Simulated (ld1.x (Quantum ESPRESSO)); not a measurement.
## How hard is this uranium (U) ultrasoft potential?

* Element: uranium
* Generator: ld1.x (Quantum ESPRESSO) 7.5
* Type: ultrasoft
* Functional: PBE
* Relativity: scalar-relativistic
* Frozen core: [Xe] 4f14
* Valence charge: 24
* Reference configuration: 5d10 5f3 6s2 6p6 6d1 7s2 7p0
* Partial waves: 6s (bound): rcut 2.35, rcutus 2.50 bohr; 7s (bound): rcut 2.35, rcutus 2.50 bohr; 6p (bound): rcut 3.25, rcutus 3.85 bohr; 7p (bound, empty): rcut 3.25, rcutus 3.85 bohr; 5d (bound): rcut 1.20, rcutus 1.30 bohr; 6d (bound): rcut 1.20, rcutus 1.30 bohr; 5f (bound): rcut 1.45, rcutus 1.80 bohr; 5f channel at 4.1 Ry: rcut 1.45, rcutus 1.80 bohr
* Local potential: all-electron potential smoothed inside 1.70 bohr (lloc = -1)
* Core correction: a·sin(br)/r model core, default radius (core density twice the valence density)
* Augmentation charge: PSQ, radius 1.15 bohr

The pseudo-atom Hamiltonian at the reference potential is diagonalised in spherical Bessel functions j_l(qr) that vanish at 20 bohr, with q² up to the cutoff. All-electron valence levels (Ry): 6s -3.5175, 7s -0.3112, 6p -1.7080, 7p -0.0845, 5d -7.2748, 6d -0.1709, 5f -0.2456.

Problem. How do the lowest levels (Ry) of each channel move with the cutoff, and are there ghosts?

Solution.

```csv
cutoff (Ry),s #1,s #2,s #3,p #1,p #2,p #3,d #1,d #2,f #1,Σ f·Δε (mRy)
8,-3.5156,-0.3023,-0.0001,-1.7079,-0.0844,0.0499,-1.5941,0.0216,0.0934,58039.7
21,-3.5175,-2.1120,-0.3110,-1.7080,-0.0844,0.0499,-5.7138,-0.0427,0.0929,16754.6
45,-3.9277,-3.5175,-0.3111,-1.7080,-0.0844,0.0499,-7.1933,-0.1117,-0.2446,877.5
70,-3.9632,-3.5175,-0.3111,-1.7080,-0.0844,0.0499,-7.2725,-0.1467,-0.2455,47.7
120,-3.9636,-3.5175,-0.3111,-1.7080,-0.0844,0.0499,-7.2746,-0.1703,-0.2456,3.2
230,-3.9636,-3.5175,-0.3111,-1.7080,-0.0844,0.0499,-7.2748,-0.1709,-0.2457,0.2
400,-3.9636,-3.5175,-0.3111,-1.7080,-0.0844,0.0499,-7.2748,-0.1709,-0.2457,0.0
```

Result: ghost state, extra bound levels that the all-electron valence spectrum of the same l lacks: s at -53.9 eV (a true bound ghost makes a file unfit for plane-wave use); 10 mRy is reached at 100 Ry and 1 mRy at 180 Ry.

Test run stopped at test 3 of 7 (negative rho).

The calculation behind this took 3.5 s of wall time on one thread (processor not recorded).
